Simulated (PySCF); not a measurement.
A series of related molecules.

All values: PBE0/pcSseg-1 (PySCF) at GFN2-xTB geometries, gas phase, one conformer each.

Question: Rank by the highest IAO charge on any atom, highest value first.
A. `CC/C=P\N1C=CC=C1`
B. `CC/C=P\c1cccc(F)c1`
C. `CC/C=P\N(CC)CC`
D. `CC(C)/C=P\C(F)(F)F`
E. `CC/C=P\C(F)(F)C(F)(F)F`

Answer: E (+0.787 e), D (+0.623 e), A (+0.486 e), C (+0.451 e), B (+0.346 e).

Question: Rank by LUMO energy, highest first.
A. `CC/C=P\N(CC)CC`
B. `CC/C=P\c1cccc(F)c1`
C. `FC(/P=C\CC)(F)C(F)(F)F`
D. `CC(C)/C=P\C(F)(F)F`

Answer: A (-1.07 eV), B (-1.56 eV), D (-2.07 eV), C (-2.19 eV).

All values together:

```csv
SMILES,formula,μ (D),HOMO (eV),LUMO (eV),lowest IAO charge (e),highest IAO charge (e),lowest Hirshfeld charge (e),highest Hirshfeld charge (e)
CC/C=P\C(F)(F)F,C4H6F3P,2.80,-7.84,-2.10,-0.410 (C),+0.623 (C),-0.111 (C),+0.205 (C)
CC/C=P\c1cccc(F)c1,C9H10FP,1.79,-7.05,-1.56,-0.409 (C),+0.346 (P),-0.113 (C),+0.091 (C)
CC/C=P\n1cccc1,C7H10NP,1.92,-6.29,-1.63,-0.412 (C),+0.486 (P),-0.113 (C),+0.150 (P)
CC/C=P\C(F)(F)C(F)(F)F,C5H6F5P,2.86,-7.83,-2.19,-0.416 (C),+0.787 (C),-0.112 (C),+0.232 (C)
CC(C)/C=P\C(F)(F)F,C5H8F3P,2.77,-7.80,-2.07,-0.414 (C),+0.623 (C),-0.114 (C),+0.205 (C)
CC/C=P\N(CC)CC,C7H16NP,1.36,-5.91,-1.07,-0.455 (N),+0.451 (P),-0.126 (N/C),+0.131 (P)
```

Conformers: `[CH3:1][CH2:2]/[CH:3]=[P:4]\[C:5]([F:6])([F:7])[F:8]` with C1–C2–C3–P4 -112°; `[CH3:1][CH2:2]/[CH:3]=[P:4]\[c:5]1[cH:6][cH:7][cH:8][c:9]([F:10])[cH:11]1` with C1–C2–C3–P4 -116°, C3–P4–C5–C6 -112°; `[CH3:1][CH2:2]/[CH:3]=[P:4]\[n:5]1[cH:6][cH:7][cH:8][cH:9]1` with C1–C2–C3–P4 -135°, C3–P4–N5–C6 133°; `[CH3:1][CH2:2]/[CH:3]=[P:4]\[C:5]([F:6])([F:7])[C:8]([F:9])([F:10])[F:11]` with C1–C2–C3–P4 152°, C3–P4–C5–F6 55°; `[CH3:1][CH:2]([CH3:3])/[CH:4]=[P:5]\[C:6]([F:7])([F:8])[F:9]` with C1–C2–C4–P5 -103°; `[CH3:1][CH2:2]/[CH:3]=[P:4]\[N:5]([CH2:6][CH3:7])[CH2:8][CH3:9]` with C1–C2–C3–P4 113°, C3–P4–N5–C6 -82°, P4–N5–C6–C7 146°, P4–N5–C8–C9 -55°.

Run times: 6 timed runs behind this (PBE0/pcSseg-1 NMR shielding; inputs of 14 to 25 atoms) needed 22 s to 2.6 min of wall time each (median 84 s), on one thread of Arm Neoverse V1 or Intel Xeon at 2.5 GHz (where recorded). Some hosts were shared with other jobs.
